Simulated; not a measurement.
Reactions of `OB(O)C1=CCC=C1`.

Isolated molecules relaxed with PBE0-D4/def2-TZVP; ΔE leaves out vibrations. CBS: MP2 limit from def2 TZ/QZ plus the TZ coupled-cluster correction, frozen cores. This one scheme is used for every species. Functionals use def2-TZVPP. Elements past krypton have def2 core potentials. For Ge, Te outer-core shells are correlated without core-valence functions, which leaves a few kJ/mol of doubt a bond. Scalar relativity is left out up to krypton. One conformer a species, not always the lowest.

| reaction | CCSD(T)/CBS(def2) (kJ/mol) |
| --- | --- |
| `OB(O)C1=CCC=C1` + H₂Te → `OB(O)[TeH]` + cyclopentadiene | -13 |
| `OB(O)C1=CCC=C1` + `[OH][GeH3]` → `OB(O)[O][GeH3]` + cyclopentadiene | ? |
| `OB(O)C1=CCC=C1` + `CC(C)[TeH]` → `CC(C)[Te]B(O)O` + cyclopentadiene | -22 |
| `OB(O)C1=CCC=C1` + NH₃ → `NB(O)O` + cyclopentadiene | -65 |
| `OB(O)C1=CCC=C1` + silanol → `OB(O)O[SiH3]` + cyclopentadiene | -107 |

Task: Fill in the missing values. (Best estimate.)

Result: The calculation gave: `OB(O)C1=CCC=C1` + `[OH][GeH3]` → `OB(O)[O][GeH3]` + cyclopentadiene: -112.0 kJ/mol.

Largest T1 diagnostic: 0.012, for `OB(O)C1=CCC=C1`.

Wall-clock times of runs on species here: PBE0-D4/def2-TZVP vibrational analysis (11 runs), 1.5 s to 4.1 min each. They ran on 2 to 4 threads of various AMD EPYC, Arm Neoverse and Intel Xeon processors (where recorded), plus one NVIDIA H100 GPU for one of the runs. Some shared hosts and GPUs; development build.
